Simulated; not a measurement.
`OC(O)C[SiH3]` + `OCO` → `OCO[SiH3]` + `CC(O)O`  (ligand exchange at the Si–C bond)

Computed with an electronic-structure code on PBE0-D4/def2-TZVP structures; ΔE is electronic, products minus reactants. CCSD(T)/CBS adds triple-zeta CCSD(T) − MP2 to the extrapolated MP2 energy (def2 sets, frozen cores). This one scheme is used for every species. Functionals use def2-TZVPP. One conformer a species, not always the lowest.

```
             level  ΔE (kJ/mol)
           PBE0-D4        -73.4
           ωB97X-V        -80.9
            B2PLYP        -88.5
               PBE        -72.6
    MP2/def2-TZVPP        -82.9
SCS-MP2/def2-TZVPP        -87.8
SCS-MP2/def2-QZVPP        -88.6
      HF/CBS(def2)       -107.9
```

(1) What does CCSD(T)/CBS give? (Best estimate.)

Largest T1 diagnostic among the species: 0.011.

Answers

(1) The calculation gave: -81.3 kJ/mol. The listed levels differ from it by 7.9, 0.4, -7.2, 8.7, -1.6, -6.5, -7.3, -26.6 kJ/mol.

The D4 term adds +5.2 kJ/mol with B3LYP and +2.8 kJ/mol with PBE0; it sums over pairs of atoms, weighted by their polarisabilities, and B3LYP, whose exchange is more repulsive, gets the larger term. In def2-TZVPP, CCSD(T) changes the Hartree–Fock value by +24.8 kJ/mol (the triples alone add +3.3 kJ/mol) and MP2 changes it by +22.9 kJ/mol. From PBE to PBE0 (25 % exact exchange), in def2-TZVPP and without D4, ΔE moves by −3.5 kJ/mol.

B3LYP here is the variant with VWN-RPA as its local correlation; programs differ in this.

CCSD(T)/CBS has its own doubt, a few kJ/mol and more with outer-core shells, so smaller differences from it don't rank the levels.

Wall times of runs on species here (7 to 13 atoms): CCSD(T)/def2-QZVPP single point, 3.1 s on one NVIDIA H100 GPU, with 2 threads; wB97X-V/def2-TZVPP single point (4 runs), 2.7 to 12 s each on 2 to 4 threads; MP2/def2-QZVPP single point (3 runs), 23 to 49 s each on 2 to 4 threads; PBE0-D4/def2-TZVP vibrational analysis (3 runs), 2 to 3.5 min each on 2 to 4 threads. They ran on AMD EPYC 7R13 or Arm Neoverse V1 (where recorded). Some hosts and some GPUs were shared with other jobs. The program was a development build.
